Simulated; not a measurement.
Cl2GeH4Si (`Cl[SiH](Cl)[GeH3]`). Charge 0, multiplicity 1.

Z-matrix (Å, degrees):
```
Si
Cl 1 2.052
Ge 1 2.375 2 109.3
Cl 1 2.052 2 109.1 3 119.5
H 1 1.480 2 107.2 3 -124.8
H 3 1.536 1 109.6 2 -60.1
H 3 1.536 1 109.6 2 179.8
H 3 1.534 1 108.8 2 59.8
```

Task: List the harmonic frequencies (cm⁻¹, unscaled) at PBE0-D4/def2-TZVP. (Estimate.)

Result: the program gave: 82, 96, 126, 190, 332, 457, 473, 536, 581, 744, 780, 806, 877, 877, 2155, 2165, 2172, 2241.

Task: Is this a minimum?

Result: Yes, all 18 modes are real.

Task: Give the ideal-gas thermochemistry at 298.15 K and 1 bar (rigid rotor, harmonic oscillator; point group Cs, symmetry number 1).

Result: Zero-point energy 93.9 kJ/mol; H(298) − E = 115.3 kJ/mol; entropy 368.7 J/(mol·K), of which translation 173.3, rotation 122.6, vibration 72.8; G(298) − E = 5.4 kJ/mol. Modes under 100 cm⁻¹ are hindered rotations or soft bends, so the harmonic entropy is rough.

Wall times of runs on this molecule (8 atoms): PBE0-D4/def2-TZVP relaxation, 17 s; PBE0-D4/def2-TZVP vibrational analysis, 1.8 min. They ran on 4 threads of Intel Xeon at 2.8 GHz. The hosts were shared with other jobs. The program was a development build.
